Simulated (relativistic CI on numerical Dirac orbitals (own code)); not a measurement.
Cl8+: computed level list

Calculated at this level of theory: Dirac-Coulomb-Breit CI, separate exchange-only KLI orbitals for each configuration, model QED (radiative potential, 1s self-energy scaled to tabulated hydrogen-like ionisation energies), valence Slater integrals scaled by 0.9, P86 correlation estimate, and configurations built on the next ion tied to the tabulated ionisation energy (semi-empirical) (own radial code, finite nucleus).

Configurations in the expansion (outside the closed core 1s2): 2s2.2p5, 2s2.2p4.3s, 2s2.2p4.3p, 2s2.2p4.3d, 2s2.2p4.4s, 2s.2p6, 2p6.3s, 2p6.3p, 2p6.3d, 2s.2p5.3s, 2s.2p5.3p, 2s2.2p4.4p, 2s.2p5.3d, 2s2.2p4.4d, 2s2.2p4.4f, 2s2.2p3.3s2, 2s2.2p3.3s.3p, 2s.2p5.4s, 2s2.2p3.3p2, 2s.2p5.4p, 2s2.2p3.3s.3d, 2s.2p5.4d, 2s.2p5.4f, 2s2.2p3.3p.3d. Levels of other configurations are missing.

The lowest level is 2s2.2p5 2P°_3/2, with 100 % of that term; Hund's rules for 2s2.2p5 give 2P° with J = 3/2, in agreement.

| No. | Configuration | Term | J | E (cm⁻¹) | % | Next component (%) | Landé g |
| --- | --- | --- | --- | --- | --- | --- | --- |
| 1 | 2s2.2p5 | 2P° | 3/2 | 0 | 100 |  | 1.333 |
| 2 | 2s2.2p5 | 2P° | 1/2 | 13590 | 100 |  | 0.664 |
| 3 | 2s.2p6‡ | 2S | 1/2 | 570492 | 100 |  | 2.001 |
| 4 | 2p4(3P).3s | 4P | 5/2 | 1892366 | 99 | 1 2D | 1.596 |
| 5 | 2p4(3P).3s | 4P | 3/2 | 1900094 | 91 | 8 2P | 1.698 |
| 6 | 2p4(3P).3s | 4P | 1/2 | 1905038 | 98 | 1 2S | 2.651 |
| 7 | 2p4(3P).3s | 2P | 3/2 | 1914891 | 90 | 8 4P | 1.358 |
| 8 | 2p4(3P).3s | 2P | 1/2 | 1923883 | 98 | 1 2S | 0.686 |
| 9 | 2p4(1D).3s | 2D | 5/2 | 1959678 | 99 | 1 4P | 1.203 |
| 10 | 2p4(1D).3s | 2D | 3/2 | 1959950 | 98 | 2 2P | 0.809 |
| 11 | 2p4(3P).3p | 4P° | 5/2 | 2012812 | 93 | 6 4D° | 1.585 |
| 12 | 2p4(3P).3p | 4P° | 3/2 | 2014616 | 89 | 3 4D° | 1.709 |
| 13 | 2p4(3P).3p | 4P° | 1/2 | 2018749 | 94 | 3 2P° | 2.574 |
| 14 | 2p4(1S).3s | 2S | 1/2 | 2021134 | 96 | 2 2p6.3s 2S | 1.999 |
| 15 | 2p4(3P).3p | 4D° | 7/2 | 2026461 | 99 | 1 2F° | 1.425 |
| 16 | 2p4(3P).3p | 4D° | 5/2 | 2029929 | 67 | 28 2D° | 1.325 |
| 17 | 2p4(3P).3p | 4D° | 3/2 | 2034775 | 90 | 6 2D° | 1.197 |
| 18 | 2p4(3P).3p | 4D° | 1/2 | 2036650 | 98 | 1 4P° | 0.032 |
| 19 | 2p4(3P).3p | 2P° | 1/2 | 2039850 | 72 | 23 2S° | 1.052 |
| 20 | 2p4(3P).3p | 2D° | 5/2 | 2040205 | 70 | 27 4D° | 1.253 |
| 21 | 2p4(3P).3p | 2P° | 3/2 | 2044144 | 59 | 34 2D° | 1.150 |
| 22 | 2p4(3P).3p | 2D° | 3/2 | 2049155 | 38 | 33 4S° | 1.361 |
| 23 | 2p4(3P).3p | 4S° | 3/2 | 2050381 | 63 | 22 2D° | 1.642 |
| 24 | 2p4(3P).3p | 2S° | 1/2 | 2052016 | 75 | 24 2P° | 1.672 |
| 25 | 2p4(1D).3p | 2F° | 5/2 | 2083955 | 97 | 2 2D° | 0.865 |
| 26 | 2p4(1D).3p | 2F° | 7/2 | 2086115 | 99 | 1 4D° | 1.146 |
| 27 | 2p4(1D).3p | 2D° | 3/2 | 2098913 | 98 | 1 2P° | 0.807 |
| 28 | 2p4(1D).3p | 2D° | 5/2 | 2100228 | 99 | 1 2F° | 1.198 |
| 29 | 2p4(1D).3p | 2P° | 3/2 | 2128770 | 98 | 1 2s2.2p4.4p 2P° | 1.332 |
| 30 | 2p4(1D).3p | 2P° | 1/2 | 2132281 | 98 | 1 2s2.2p4.4p 2P° | 0.665 |
| 31 | 2p4(1S).3p | 2P° | 3/2 | 2156378 | 96 | 2 2p6.3p 2P° | 1.333 |
| 32 | 2p4(1S).3p | 2P° | 1/2 | 2159540 | 97 | 2 2p6.3p 2P° | 0.665 |
| 33 | 2p4(3P).3d | 4D | 7/2 | 2179012 | 94 | 5 4F | 1.416 |
| 34 | 2p4(3P).3d | 4D | 5/2 | 2179873 | 92 | 3 4F | 1.365 |
| 35 | 2p4(3P).3d | 4D | 3/2 | 2181560 | 92 | 4 4P | 1.207 |
| 36 | 2p4(3P).3d | 4D | 1/2 | 2183363 | 94 | 3 2P | 0.080 |
| 37 | 2p4(3P).3d | 4F | 9/2 | 2192093 | 99 | 1 2G | 1.330 |
| 38 | 2p4(3P).3d | 4F | 7/2 | 2196359 | 71 | 25 2F | 1.213 |
| 39 | 2p4(3P).3d | 4P | 1/2 | 2200669 | 96 | 2 4D | 2.598 |
| 40 | 2p4(3P).3d | 4F | 5/2 | 2201075 | 87 | 7 2F | 1.036 |
| 41 | 2p4(3P).3d | 4P | 3/2 | 2203297 | 53 | 42 4F | 1.135 |
| 42 | 2p4(3P).3d | 4F | 3/2 | 2204209 | 54 | 40 4P | 0.975 |
| 43 | 2p4(3P).3d | 2F | 7/2 | 2204643 | 72 | 24 4F | 1.173 |
| 44 | 2p4(3P).3d | 4P | 5/2 | 2207453 | 81 | 6 2D | 1.503 |
| 45 | 2p4(3P).3d | 2P | 1/2 | 2209730 | 96 | 3 4D | 0.650 |
| 46 | 2p4(3P).3d | 2F | 5/2 | 2210548 | 75 | 12 4P | 0.981 |
| 47 | 2p4(3P).3d | 2D | 3/2 | 2213797 | 67 | 28 2P | 0.965 |
| 48 | 2p4(3P).3d | 2P | 3/2 | 2220731 | 70 | 29 2D | 1.182 |
| 49 | 2p4(3P).3d | 2D | 5/2 | 2221469 | 84 | 12 2F | 1.166 |
| 50 | 2p4(1D).3d | 2G | 7/2 | 2248207 | 98 | 2 2F | 0.893 |
| 51 | 2p4(1D).3d | 2G | 9/2 | 2248315 | 98 | 1 4F | 1.114 |
| 52 | 2p4(1D).3d | 2S | 1/2 | 2260721 | 95 | 2 2P | 1.977 |
| 53 | 2p4(1D).3d | 2F | 5/2 | 2263278 | 92 | 8 2D | 0.884 |
| 54 | 2p4(1D).3d | 2F | 7/2 | 2264272 | 99 |  | 1.144 |
| 55 | 2p4(1D).3d | 2P | 3/2 | 2268809 | 97 | 1 2D | 1.328 |
| 56 | 2p4(1D).3d | 2D | 5/2 | 2270341 | 92 | 7 2F | 1.177 |
| 57 | 2p4(1D).3d | 2P | 1/2 | 2273475 | 97 | 2 2S | 0.695 |
| 58 | 2p4(1D).3d | 2D | 3/2 | 2274826 | 98 | 1 2P | 0.803 |
| 59 | 2p4(1S).3d | 2D | 5/2 | 2320133 | 97 | 2 2p6.3d 2D | 1.200 |
| 60 | 2p4(1S).3d | 2D | 3/2 | 2321880 | 96 | 2 2p6.3d 2D | 0.801 |
| 61 | 2s.2p5.3s‡ | 4P° | 5/2 | 2399992 | 98 | 1 2s2.2p4.3p 4P° | 1.600 |
| 62 | 2s.2p5.3s‡ | 4P° | 3/2 | 2407147 | 96 | 2 2P° | 1.725 |
| 63 | 2s.2p5.3s‡ | 4P° | 1/2 | 2412448 | 98 | 1 2s2.2p4.3p 4P° | 2.652 |
| 64 | 2s.2p5.3s‡ | 2P° | 3/2 | 2432434 | 96 | 2 4P° | 1.341 |
| 65 | 2s.2p5.3s‡ | 2P° | 1/2 | 2440968 | 97 | 1 4P° | 0.682 |
| 66 | 2s.2p5.3p‡ | 4S | 3/2 | 2511031 | 95 | 4 4P | 1.989 |
| 67 | 2s.2p5.3p‡ | 4P | 5/2 | 2526891 | 36 | 36 4D | 1.513 |
| 68 | 2s.2p5.3p‡ | 4D | 7/2 | 2527438 | 99 |  | 1.429 |
| 69 | 2s.2p5.3p‡ | 4D | 3/2 | 2531345 | 49 | 26 4P | 1.430 |
| 70 | 2s.2p5.3p‡ | 4D | 5/2 | 2532049 | 52 | 23 2s2.2p4.4s 4P | 1.434 |

Energies count from the lowest computed level; ° marks odd parity. Percentages are summed over parent terms; the parents shown are those of the largest component, closed shells are left out there. ‡ marks configurations that were not tied to measured data.

The mean weight of the leading LS term, summed over parents, in these 70 levels is 87 %, and that of the leading jj configuration (from the same eigenvectors) 60 %, so LS coupling describes them better.

Configurations that consist of the next ion and one excited electron were tied to the tabulated ionisation energy; Rydberg ones are usually within 1,000 to 3,000 cm⁻¹ and the lowest ones within about 6,000 (9,000 in d shells), while levels on excited terms of the next ion carry the error of that term, and the other configurations can be misplaced by 10,000 cm⁻¹ or more. Rates follow the energies as ν³ (E1, M1) or ν⁵ (E2), so rates, branching and lifetimes can be off by large factors.

LS names give the leading component of a level, which can be under half, so a name can repeat, a term be missing and a line seem to break the LS rules.

The run behind this took 1.7 s of wall time on one thread (processor not recorded).
